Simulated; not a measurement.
## Cost against result

Saddle point of CH9ClSi2, closed shell (CH₆Si ([CH3][SiH3]) + SiH₃Cl ([SiH3][Cl]) → CH₆Si ([CH3][SiH3]) + SiH₃Cl ([SiH3][Cl]); bonds formed: Si1–Cl7, C2–Si6; bonds broken: Si1–C2, Si6–Cl7), PBE0-D4/def2-TZVP structure:

```
atom    x (Å)    y (Å)    z (Å)
 Si1  -0.4450   1.1978   0.7770
  C2  -0.3679   0.1263  -0.9827
  H3  -0.3679   0.5711   2.1092
  H4  -1.9209   1.3156   0.5305
  H5   0.0352   2.5857   0.6190
 Si6   0.5498  -1.3889   0.0721
 Cl7   1.9816   0.5908   0.6286
  H8   0.4423  -1.5357   1.5350
  H9  -0.5369  -2.2828  -0.4502
 H10   1.7601  -1.8995  -0.6033
 H11  -1.3608  -0.1669  -1.3080
 H12  -0.1678   1.1791  -1.2630
 H13   0.3983  -0.2927  -1.6641
```

Barriers are electronic and count from the start structure reached by relaxing down the imaginary mode.

Computed with an electronic-structure code (basis: as named in each row); correlated methods freeze the cores. B3LYP uses VWN-RPA correlation. Extrapolation: Hartree–Fock as exp(−7.88 √X), correlation as X^−2.97.

Times are rough, for one single point on 8 threads of a shared host (Arm Neoverse V2).

The estimate by CCSD(T) at an estimated basis limit (MP2 extrapolated from triple and quadruple zeta, plus CCSD(T) − MP2 in triple zeta) is 63.17 kcal/mol.

| method | basis | time (s) | barrier (kcal/mol) | method less estimate |
| --- | --- | --- | --- | --- |
| HF | STO-3G | under 1 | 124.06 | 60.89 |
| PBE-D4 | STO-3G | under 1 | 85.67 | 22.50 |
| SPW92 | def2-SVP | under 1 | 50.50 | -12.67 |
| B3LYP-D4 | 6-31G | under 1 | 70.86 | 7.69 |
| PBE-D4 | def2-SVP | under 1 | 58.35 | -4.81 |
| PBE0-D4 | def2-SVP | under 1 | 61.50 | -1.66 |
| SPW92 | def2-TZVPP | under 1 | 47.54 | -15.63 |
| PBE-D4 | def2-TZVPP | 1 | 55.47 | -7.69 |
| BLYP-D4 | def2-TZVPP | 1 | 62.71 | -0.45 |
| BHLYP-D4 | def2-TZVPP | 2 | 68.71 | 5.54 |
| B3LYP-D4 | def2-TZVPP | 2 | 65.02 | 1.85 |
| PBE0-D4 | def2-TZVPP | 2 | 58.62 | -4.54 |
| CAM-B3LYP-D4 | def2-TZVPP | 2 | 66.82 | 3.65 |
| CCSD(T) | def2-SVP | 2 | 74.07 | 10.90 |
| wB97M-V | def2-SVP | 2 | 63.66 | 0.50 |
| r2SCAN-D4 | def2-TZVPP | 3 | 59.77 | -3.39 |
| RPA on PBE | def2-TZVPP | 3 | 65.21 | 2.05 |
| r2SCAN0-D4 | def2-TZVPP | 3 | 61.34 | -1.82 |
| B2PLYP | def2-TZVPP | 3 | 66.94 | 3.77 |
| PBE-QIDH | def2-TZVPP | 3 | 61.41 | -1.76 |
| wB97X-V | def2-TZVPP | 4 | 63.90 | 0.73 |
| wB97M-V | def2-TZVPP | 5 | 60.81 | -2.36 |
| B97M-V | def2-TZVPP | 6 | 63.80 | 0.64 |
| MP2 | def2-QZVPP | 13 | 61.79 | -1.38 |
| CCSD(T) | def2-TZVPP | 78 | 64.83 | 1.67 |

All methods are single points on the PBE0-D4 structures.

T1 diagnostic: at most 0.011.

Ligand swaps between two centres remove the fluorinated layer in thermal atomic layer etching, and scramble precursors in the gas phase.

Labels in which every atom is bracketed show which atoms are joined, not bond orders.
